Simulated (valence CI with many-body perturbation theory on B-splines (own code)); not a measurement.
Values are calculated unless marked as measured or tabulated.
Es26+: what the settings do

Method: valence CI with perturbative core correlation (CI+MBPT): five valence electrons over a frozen Dirac-Fock core [Xe] 4f14, radial functions for each j: 6 s, 6 p, 5 d, 5 f, 1 g, with the one-electron correlation potential Σ1 (screened to all orders), the two-electron term Σ2, the three-electron term Σ3, Breit, model QED; selected single and double excitations, second order for the rest, scaled by the run's own slope (own B-spline code, finite nucleus).

The last digits are not significant, and no measured levels were compared; by estimate large intervals hold to a few tenths of a per cent, small ones and those within an open d or f shell to about a per cent. Only levels of the ground parity were solved; by the run's estimate the other parity begins above the list, which can be wrong where configurations are misplaced.

The reference run has the lowest level (5d3/2^4 5d5/2) J=5/2 and an ionisation energy of 738.966 eV. Its largest variational space holds 9999 state functions.

Levels are named by their leading jj configuration (3d3/2^4 stands for four electrons in 3d with j = 3/2), which in mixed levels can hold well under half, so a name can repeat and another be missing. Letters in brackets count levels of one name in rising energy.

Changed runs:
A. highest l in the core sums 6 → 7
B. scale of Σ1 1 → 0; scale of Σ2 1 → 0; three-electron term on → off; lowest core n in screening and Σ2 4 → 2
C. QED terms on → off; selection threshold (hartree) 2e-08 → 2e-07
D. correlating orbitals by l 3 3 3 3 1 → 0 0 0 0 0 (bad on purpose)

Excitation energies of the reference run in cm⁻¹, and shifts in cm⁻¹:

```
                      Level  Reference       A       B       C       D
(5d3/2^3 5d5/2^2) J=5/2 [a]     110632    +3.5   -3203    -327    -669
(5d3/2^3 5d5/2^2) J=7/2 [a]     135038    -3.5   -1182    -322    +315
(5d3/2^3 5d5/2^2) J=3/2 [a]     137890    -3.6   -2145    -324    +324
   (5d3/2^3 5d5/2^2) J=11/2     141053     -21     +24    -323    +393
    (5d3/2^3 5d5/2^2) J=9/2     149247    -6.9     +24    -327    +828
(5d3/2^3 5d5/2^2) J=5/2 [b]     155480    -1.4    -756    -332   +1095
    (5d3/2^3 5d5/2^2) J=1/2     161623    +0.7   -1461    -339   +1146
(5d3/2^3 5d5/2^2) J=7/2 [b]     164665    -4.7    +587    -325   +1316
(5d3/2^3 5d5/2^2) J=3/2 [b]     197632     -18   -1446    -349   +1923
(5d3/2^2 5d5/2^3) J=5/2 [a]     244390     -10   -5516    -641    -462
(5d3/2^2 5d5/2^3) J=7/2 [a]     261800    -6.7   -3752    -651    +180
   (5d3/2^2 5d5/2^3) J=11/2     265883     -27   -2479    -652    +216
     Ionisation energy (eV)    738.966  -0.019  -4.385  -0.033  -0.145
```

Run times: 5 timed runs behind this needed 82 s to 4.3 min of wall time each (median 2.7 min), on one thread of Arm Neoverse N1. The hosts were shared, so the times are rough.
